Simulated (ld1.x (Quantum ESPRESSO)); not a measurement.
**Plane-wave convergence, TM potential for nickel**

Ni (Z = 28), norm-conserving Troullier–Martins (Kleinman–Bylander form), made with ld1.x (Quantum ESPRESSO) 7.5 (LDA (PZ), scalar-relativistic). Core [Ne], reference 3s2 3p6 3d8 4s2 4p0. Waves: 3p (bound): rc 0.95 bohr; 3d (bound): rc 1.65 bohr; 3s (bound): rc 0.65 bohr. Local part: the s channel. Core correction: a·sin(br)/r model core, default radius (core density twice the valence density).

Occupied shells without a wave of their own: 4s. They enter only through the test configuration that unscreens the potential, and ld1.x also counts them in the model core charge.

The pseudo-atom Hamiltonian at the reference potential is diagonalised in spherical Bessel functions j_l(qr) that vanish at 20 bohr, with q² up to the cutoff. All-electron valence levels (Ry): 3p -5.2373, 4p -0.0986, 3d -0.6716, 3s -8.1215, 4s -0.4311.

**Question.** How do the lowest levels (Ry) of each channel move with the cutoff, and are there ghosts?

**Answer.**

```tsv
cutoff (Ry)	p #1	p #2	p #3	d #1	s #1	s #2	f #1	f #2	Σ f·Δε (mRy)
8	-1.4689	-0.0030	0.0807	0.0643	-6.2572	-0.2848	0.1143	0.2429	32525.4
18	-3.3392	-0.0455	0.0609	0.0637	-6.8497	-0.3509	0.1143	0.2429	19981.8
35	-4.8404	-0.0849	0.0520	0.0589	-7.1016	-0.3622	0.1143	0.2429	10409.8
55	-5.1898	-0.0969	0.0500	-0.4087	-7.6890	-0.3999	0.1143	0.2429	3321.8
90	-5.2349	-0.0990	0.0497	-0.6667	-8.0554	-0.4290	0.1143	0.2429	196.0
140	-5.2368	-0.0990	0.0496	-0.6713	-8.0829	-0.4321	0.1143	0.2429	87.3
230	-5.2374	-0.0991	0.0496	-0.6716	-8.1151	-0.4340	0.1143	0.2429	13.0
400	-5.2374	-0.0991	0.0496	-0.6716	-8.1210	-0.4345	0.1143	0.2429	0.0
```

Result: no extra level below or beside the all-electron valence levels (p, d, s, f tested); 10 mRy is reached at 260 Ry and 1 mRy at over 300 Ry.

ld1.x takes every shell without a wave as core, so the model core holds the 4s electrons as well and exchange and correlation see them twice. This cancels in the reference configuration, but the file is broken for other ones, and its errors say nothing about a proper core correction. Its largest configuration-test error is -1316 meV.

Cost: the calculation behind this needed 1.8 s of wall time on one thread (processor not recorded).
